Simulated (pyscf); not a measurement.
# CH₃FO₃Si (SMILES O[Si]1(O)OC1F), singlet

Gas-phase minimum from PySCF at ωB97X-D3(BJ)/def2-SVP, one conformer. 

```
Si
O 1 1.6332
H 2 0.9632 1 117.31
O 1 1.6417 2 107.61 3 -0.58
H 4 0.9641 1 116.91 2 175.87
O 1 1.6671 2 118.89 3 139.20
C 6 1.4574 1 70.33 2 113.04
F 7 1.3670 6 111.75 1 113.13
H 7 1.0998 8 108.99 6 -124.86
```

Properties at ωB97X-D3(BJ)/def2-SVP:

| Quantity | Value |
|---|---|
| Harmonic wavenumbers, unscaled | 100, 173, 251, 285, 307, 345, 394, 516, 670, 747, 798, 821, 930, 1006, 1082, 1162, 1221, 1376, 3156, 3922, 3935 cm⁻¹ |
| Zero-point energy | 33.2 kcal/mol |
| Rotational symmetry number | 1 |
| Entropy of this conformer at 298 K and 1 atm, rigid rotor and harmonic oscillator, modes under 100 cm⁻¹ raised to 100 | 341.9 J/(mol K) |
| Dipole moment | 2.66 D |

Single-point totals, which compare only within one level:

```tsv
level	total energy (hartree)
ωB97X-D3(BJ)/def2-TZVP	-655.25801
PBE/def2-TZVP	-654.66056
r²SCAN/def2-TZVP	-654.99067
B3LYP-D3(BJ)/def2-TZVP	-655.21193
PBE0-D3(BJ)/def2-TZVP	-654.68768
M06-2X/def2-TZVP	-655.03677
ωB97M-D3(BJ)/def2-TZVP	-655.30605
```

Soft torsions are taken as harmonic, which can shift the entropy by several J/(mol K).
